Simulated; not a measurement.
Reactions of CH₃ClOZn (`[OH][Zn][CH2]Cl`).

Isolated molecules relaxed with PBE0-D4/def2-TZVP; ΔE leaves out vibrations. CCSD(T)/CBS adds triple-zeta CCSD(T) − MP2 to the extrapolated MP2 energy (def2 sets, frozen cores). This one scheme is used for every species, atoms too. No spin–orbit coupling; open shells (•) take unrestricted orbitals. Spin–orbit coupling would lower the free atoms: a little for C, Cl, O. Bonds to Ge, Se, Zn are less sure, by a few kJ/mol each and by 10 to 20 or more in all where they break to atoms, as the def2 sets lack core-valence functions. Scalar relativity is left out up to krypton. Each species was taken in one conformer, which may not be the lowest.

(1) Order these by ΔE at CCSD(T)/CBS, lowest first. (Best estimate.)
A. `[OH][Zn][CH2]Cl` + NH₃ → `[NH2][Zn][OH]` + `CCl`
B. `[OH][Zn][CH2]Cl` + `N[SiH2][GeH3]` → `[NH2][Zn][OH]` + `ClC[SiH2][GeH3]`
C. `[OH][Zn][CH2]Cl` + H₂ → `Cl[CH2][ZnH]` + H₂O
D. `[OH][Zn][CH2]Cl` + H₂S → `[OH][Zn][SH]` + `CCl`
E. `[OH][Zn][CH2]Cl` + BH₃ → `[BH2][Zn][OH]` + `CCl`
F. `[OH][Zn][CH2]Cl` + `COC(F)[SeH]` → `[OH][Zn][SeH]` + `COC(F)CCl`
G. `[OH][Zn][CH2]Cl` → C• + Cl• + 3 H• + O• + Zn (atom)
H. `[OH][Zn][CH2]Cl` + H₂Se → `[OH][Zn][SeH]` + `CCl`

Largest T1 diagnostic: 0.017, for Zn (atom).

## Answers

(1) F (-165.6 kJ/mol), H (-131.7 kJ/mol), D (-112.2 kJ/mol), A (-28.9 kJ/mol), E (-11.1 kJ/mol), B (+16.6 kJ/mol), C (+28.7 kJ/mol), G (+2147.3 kJ/mol).

Wall-clock times of runs on species here (2 to 12 atoms): PBE0-D4/def2-TZVP relaxation (17 runs), 0.15 s to 4.5 min each; PBE0-D4/def2-TZVP vibrational analysis (14 runs), 0.15 s to 2.5 min each. They ran on 2 to 4 threads of various AMD EPYC and Arm Neoverse processors (where recorded). Some hosts were shared, and the program was a development build.
